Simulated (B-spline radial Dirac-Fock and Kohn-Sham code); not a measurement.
## What relativity does to the binding energies of Pa⁵⁺

System: Pa⁵⁺, configuration [Xe] 4f14 5d10 6s2 6p6.

Both columns are ΔSCF binding energies of the configuration average from a radial B-spline solver: non-relativistic Hartree-Fock with a point nucleus, and Dirac-Fock with a finite nucleus and the Coulomb interaction alone, averaged over the two j levels with weights 2j+1.

```csv
shell,Hartree-Fock (eV),Dirac-Fock (eV),shift (eV),shift (%)
1s,98844.7,113365.4,+14520.77,+14.69
2s,17283.2,21276.0,+3992.85,+23.10
2p,16690.0,18058.9,+1368.92,+8.20
3s,4436.9,5458.2,+1021.29,+23.02
3p,4148.3,4536.6,+388.25,+9.36
3d,3614.9,3581.4,-33.51,-0.93
4s,1189.6,1461.8,+272.19,+22.88
4p,1056.1,1152.3,+96.28,+9.12
4d,808.9,793.3,-15.60,-1.93
4f,465.6,426.3,-39.37,-8.45
5s,315.9,377.8,+61.87,+19.59
5p,262.0,278.7,+16.65,+6.36
5d,166.2,157.7,-8.44,-5.08
6s,92.59,105.4,+12.80,+13.82
6p,73.60,76.05,+2.45,+3.33
```

Relativity binds 1s, 2s, 2p, 3s, 3p, 4s, 4p, 5s, 5p, 6s, 6p more strongly, among those listed most of all 2s in relative terms, and 3d, 4d, 4f, 5d more weakly, because the contracted s and p shells screen the nucleus better.

Values without a named source are computed, but for edge energies of neutral atoms, which are taken from tables.
